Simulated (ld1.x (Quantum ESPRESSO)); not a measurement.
**What one change does to a pseudopotential (polonium, TM)**

ld1.x (Quantum ESPRESSO) 7.5 input, shortened:

```
&input
   title='Po', zed=84., rel=1, dft='PBE', iswitch=3,
   config='[Xe] 4f14 5d10 6s2 6p2'
 /
 &inputp
   pseudotype=2, tm=.true., lloc=1,
   nlcc=.false.
 /
3
6S  1  0   2.00   0.00  1.65  1.65  0.0
5D  3  2  10.00   0.00  1.50  1.50  0.0
6P  2  1   2.00   0.00  1.65  1.65  0.0
 &test
   configts(1)='5d10 6s2 6p2'
 /
```

Change: wave 6p (bound): rc 1.65 bohr becomes 6p (bound): rc 2.32 bohr.

Cutoffs: the cutoffs (Ry, on a coarse ladder) from which the occupation-weighted sum of valence levels, in a spherical-Bessel basis at the reference potential, stays within 10 and 1 mRy of its value at 400 Ry; they do not see the model core or the augmentation charge, which bear on the density cutoff. Errors are all-electron minus pseudo energies relative to the spin-unpolarised reference configuration.

Task: What does the change do?

Result: The potential gets softer (80 Ry and 140 Ry → 60 Ry and 100 Ry); the bound ghost in s disappears; of the 7 tests that both files solve, the error grows in 3 and shrinks in 4 by more than 15 % and 0.3 meV (median size 31.5 → 18.0 meV). A larger radius leaves more room for a smooth pseudo-wave, so fewer plane waves are needed.

```csv
quantity,base,changed
"cutoff, loose",80 Ry,60 Ry
"cutoff, tight",140 Ry,100 Ry
loose cutoff by channel (10 mRy a level),"s 30 Ry, d 50 Ry, p 45 Ry","s 30 Ry, d 50 Ry, p 12 Ry"
bound ghosts,s,none
"error for 5d10 6s2 6p4, meV [ΔE -26.20 eV]",+50,+24
"error for 5d10 6s2 6p3, meV [ΔE -17.00 eV]",+20,+12
"error for 5d10 6s2 6p1, meV [ΔE 25.51 eV]",-0.9,-7.6
"error for 5d10 6s2 6p3.5, meV [ΔE -22.52 eV]",+35,+18
"error for 5d9 6s2 6p4, meV [ΔE 13.52 eV]",-34,-331
"error for 5d10 6s0 6p6, meV [ΔE -2.97 eV]",+11,-33
"error for 5d10 6s1 6p5, meV [ΔE -14.75 eV]",+31,+2.5
```

 A true bound ghost makes a file unfit for plane-wave use even where its test errors are small: the radial tests pick states by their node count and pass the ghost by.

Time and hardware: of two timed runs behind this, the shorter took 1.7 s of wall time and the longer 3 s, on one thread (processor not recorded).
